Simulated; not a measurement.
Two members of one family (Series CuX(IH)), computed with an electronic-structure code in the gas phase. The two geometries come from different levels. Binding counts from free atoms in the multiplicity of their measured ground term, without zero-point energy. Names give formal oxidation states. A dash marks a value that wasn't run or was left out as unsound. The structures are stationary points that may keep the symmetry of their start. Remarks come from the PBE and PBE0 runs and from stability tests at other levels; not every state was tested. HOMO above LUMO (over both spins in singlets and doublets, within one spin in higher multiplets; at PBE or PBE0), or a gap under 0.15 eV within one spin, warns that the state may not be the lowest or that an electron is smeared out.

First: Cu(IH)(CF3) (singlet, charge 0, PBE-D4/def2-SVP geometry).

```xyz
14

Cu    1.4368    0.3329    0.0245
C    -0.4013   -0.0972   -0.0100
N    -1.0497   -1.1362    0.5968
C    -2.4145   -1.1383    0.3532
C    -2.6532   -0.0499   -0.4469
N    -1.4220    0.5530   -0.6451
H    -0.5556   -1.8245    1.1649
H    -3.0945   -1.8933    0.7560
H    -3.5840    0.3303   -0.8784
H    -1.2638    1.3941   -1.2012
C     3.3379    0.7833    0.0626
F     4.1015    0.1071   -0.8704
F     3.9567    0.5192    1.2701
F     3.6056    2.1194   -0.1761
```

| level | HOMO (eV) | LUMO (eV) | gap (eV) | vertical IE (eV) | binding per atom (eV) |
| --- | --- | --- | --- | --- | --- |
| PBE-D4/def2-TZVP | -4.84 | -1.83 | 3.01 | 7.93 | 4.53 |
| PBE-D4/def2-TZVPD | -4.92 | -1.94 | 2.98 | – | 4.53 |
| B3LYP-D4/6-31G | -5.47 | -0.92 | 4.55 | – | 4.21 |
| PBE0-D4/def2-TZVP | -6.07 | -0.89 | 5.18 | 8.06 | 4.34 |
| PBE0-D4/def2-TZVPD | -6.14 | -1.03 | 5.11 | – | 4.34 |

Metal–donor distances: 2 × C 1.89 to 1.95 Å. Remarks: gap within one spin near zero at PBE or PBE0 (+1 doublet).

Second: Cu(IH)(SeMe) (singlet, charge 0, PBE0-D4/def2-SVP geometry).

```xyz
15

Cu   -0.831    0.214   -0.956
C    -0.108   -0.830    0.468
N     0.889   -1.742    0.426
C     1.157   -2.298    1.657
C     0.292   -1.713    2.525
N    -0.457   -0.833    1.775
H     1.369   -1.974   -0.435
H     1.925   -3.049    1.817
H     0.154   -1.852    3.593
H    -1.194   -0.242    2.136
Se   -1.721    1.424   -2.657
C    -0.533    2.990   -2.585
H    -0.607    3.509   -1.620
H    -0.848    3.686   -3.377
H     0.514    2.711   -2.767
```

Estimate how these quantities change from the first to the second (second minus first).


| level | Δ HOMO (eV) | Δ LUMO (eV) | Δ gap (eV) | Δ vertical IE (eV) | Δ binding per atom (eV) |
| --- | --- | --- | --- | --- | --- |
| PBE-D4/def2-TZVP | 1.25 | 0.30 | -0.96 | -1.48 | -0.28 |
| PBE-D4/def2-TZVPD | 1.22 | 0.30 | -0.92 | – | -0.28 |
| B3LYP-D4/6-31G | 1.18 | 0.33 | -0.85 | – | -0.16 |
| PBE0-D4/def2-TZVP | 1.50 | 0.29 | -1.20 | -1.55 | -0.21 |
| PBE0-D4/def2-TZVPD | 1.47 | 0.28 | -1.19 | – | -0.21 |

Metal–donor distances: 1 × C 1.91 Å, 1 × Se 2.27 Å.

Wall times: B3LYP-D4/6-31G single point (2 runs, 14 to 15 atoms), 3.1 to 3.6 s each; PBE-D4/def2-TZVPD single point (2 runs, 14 to 15 atoms), 12 to 13 s each; PBE-D4/def2-TZVP single point (5 runs, 14 to 15 atoms), 6.5 to 18 s each; PBE-D4/def2-SVP relaxation (14 atoms), 15 s; PBE0-D4/def2-TZVPD single point (2 runs, 14 to 15 atoms), 22 to 23 s each; PBE0-D4/def2-TZVP single point (5 runs, 14 to 15 atoms), 21 to 45 s each; PBE0-D4/def2-SVP relaxation (15 atoms), 34 s. They ran on 4 threads of Arm Neoverse V1. Launch command: `dft run in.yaml --threads 4 --pin off --events-out ev --progress --plain --max-ram 4787MiB`. The times give a sense of scale, and aren't a controlled comparison. The hosts were shared with other jobs. The program was a development build.
